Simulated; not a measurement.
Values are calculated unless marked as measured or tabulated.
Species: Rn65+. Configuration: [Ar] 3d3 (the NIST ground configuration). Level of theory: Dirac Kohn-Sham, PBE, spin-unpolarised, spherical densities, point nucleus; open shells are shared between the two j in proportion to 2j + 1 (a radial shooting solver on a logarithmic mesh with Libxc functionals).

Normalised radial functions P(r) = r R(r) (large component), r in bohr:

```
   r/bohr * 3p1/2, o 3d5/2, + 4s1/2 (the largest magnitude, 2.76, reaches the edge; | marks zero, & curves that meet)
0.0005831                             & +
0.0008291                             o* +
 0.001179                             o* +
 0.001676                             o*  +
 0.002365                             o *  +
 0.003362                             o  *  +
 0.004781                             o   * +
 0.006798                             o     &
 0.009666                             o    +  *
  0.01374                             |o +       *
  0.01954                           + | o            *
  0.02757                      +      |   o            *
   0.0392                   +         |       o      *
  0.05574                       +     |    *        o
  0.07925                  *          |    +                o
   0.1127   *                         |             +            o
   0.1602   *                         |     +                 o
   0.2278               &             |            o
   0.3214        +                *   |   o
    0.457                    +        &
   0.6498                            +&
   0.9239                             &
```

3p1/2: eigenvalue -8447.6 eV, 1 radial node at r = 0.0626 bohr, <r> = 0.145 bohr, 90 % of the charge inside 0.218 bohr. 3d5/2: eigenvalue -7221.9 eV, 0 radial nodes, <r> = 0.141 bohr, 90 % of the charge inside 0.215 bohr. 4s1/2 (empty): eigenvalue -4508.9 eV, 3 radial nodes at r = 0.0173, 0.0698, 0.179 bohr, <r> = 0.296 bohr, 90 % of the charge inside 0.418 bohr.

The calculation behind this took 0.11 s of wall time on one thread (processor not recorded).
